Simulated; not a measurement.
Reactions of AlFH3Sb, SMILES `[F][AlH][SbH2]`.

Isolated molecules relaxed with PBE0-D4/def2-TZVP; ΔE leaves out vibrations. CBS: MP2 limit from def2 TZ/QZ plus the TZ coupled-cluster correction, frozen cores. This one scheme is used for every species. DFT in def2-TZVPP. Elements past krypton have def2 core potentials. For Sb, Se, Te outer-core shells are correlated without core-valence functions, which leaves a few kJ/mol of doubt a bond. Scalar relativity is left out up to krypton. One conformer a species, not always the lowest.

```tsv
reaction	CCSD(T)/CBS(def2) (eV)
`[F][AlH][SbH2]` + `[CH3][AlH][O][SiH3]` → `[SiH3][O][SbH2]` + `[CH3][AlH][AlH][F]`	2.34
`[F][AlH][SbH2]` + `CC(C)N` → `CC(C)[NH][AlH][F]` + `[SbH3]`	?
`[F][AlH][SbH2]` + `C[SeH]` → `C[Se][AlH][F]` + `[SbH3]`	-0.56
`[F][AlH][SbH2]` + `CC(C)O[SiH3]` → `[F][AlH][O][SiH3]` + `C[CH](C)[SbH2]`	-1.50
`[F][AlH][SbH2]` + H–F → `[F][AlH][F]` + `[SbH3]`	-1.26
`[F][AlH][SbH2]` + `O[SiH2]OP` → `P[O][SbH2]` + `O[SiH2][AlH][F]`	?
`[F][AlH][SbH2]` + `OB[TeH]` → `[SbH2][TeH]` + `O[BH][AlH][F]`	?
`[F][AlH][SbH2]` + NH₃ → `[NH2][SbH2]` + `[F][AlH2]`	0.95
`[F][AlH][SbH2]` + `CC[SiH3]` → `CC[SiH2][SbH2]` + `[F][AlH2]`	0.29
`[F][AlH][SbH2]` + `CNC(C)C` → `CC(C)[NH][AlH][F]` + `[CH3][SbH2]`	-0.88
```

(1) Fill in the missing values. (Estimate.)

Largest T1 diagnostic: 0.015, for `P[O][SbH2]`.

Results:

(1) The calculation gave: `[F][AlH][SbH2]` + `CC(C)N` → `CC(C)[NH][AlH][F]` + `[SbH3]`: -0.32 eV; `[F][AlH][SbH2]` + `O[SiH2]OP` → `P[O][SbH2]` + `O[SiH2][AlH][F]`: +1.98 eV; `[F][AlH][SbH2]` + `OB[TeH]` → `[SbH2][TeH]` + `O[BH][AlH][F]`: +0.75 eV.

Wall-clock times of runs on species here (2 to 16 atoms): PBE0-D4/def2-TZVPP single point (27 runs), 0.15 to 22 s each on 2 to 4 threads, plus one NVIDIA H100 GPU for one of the runs; PBE0-D4/def2-TZVP vibrational analysis (25 runs), 1.2 s to 4.1 min each on 2 to 4 threads. They ran on various AMD EPYC, Arm Neoverse and Intel Xeon processors (where recorded). Some hosts and some GPUs were shared with other jobs. The program was a development build.
